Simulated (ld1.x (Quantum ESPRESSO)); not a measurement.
**Configuration tests for K (Z = 19) (RRKJ)**

potassium (K), norm-conserving RRKJ (Kleinman–Bylander form), made with ld1.x (Quantum ESPRESSO) 7.5 (PBE, scalar-relativistic). Core [Ne], reference 3s2 3p6 4s1 4p0. Waves: 3p (bound): rc 1.60 bohr; 3d channel at 0.35 Ry: rc 1.90 bohr; 3s (bound): rc 2.05 bohr. Local part: the s channel. Core correction: Bessel-smoothed model core inside 1.25 bohr.

Occupied shells without a wave of their own: 4s. They enter only through the test configuration that unscreens the potential, and ld1.x also counts them in the model core charge.

Energies are relative to the spin-unpolarised reference configuration 3s2 3p6 4s1 4p0; without spin polarisation the order of configurations can differ from experiment.

ld1.x takes every shell without a wave as core, so the model core holds the 4s electrons as well and exchange and correlation see them twice. This cancels in the reference configuration, but the file is broken for other ones, and its errors say nothing about a proper core correction.

| valence configuration | charge | ΔE all-electron (eV) | error AE − PS (meV) |
| --- | --- | --- | --- |
| 3s2 3p6 4s0 4p0 | +1 | 4.314 | -512 |
| 3s2 3p6 4s0.5 4p0 | +0.5 | 1.641 | -173 |
| 3s2 3p6 4s0 4p1 | 0 | 1.553 | -248 |
| 3s1 3p6 4s1 4p0 | +1 | 41.994 | +57 |
| 3s2 3p5 4s1 4p0 | +1 | 24.930 | +126 |

Levels in the configuration 3s2 3p6 4s0 4p1:

| level | all-electron (eV) | pseudo (eV) |
| --- | --- | --- |
| 3s | -36.823 | -36.995 |
| 3p | -20.272 | -20.425 |
| 4p | -1.387 | -1.387 |

Time and hardware: the run behind this took 1 s of wall time on one thread (processor not recorded).
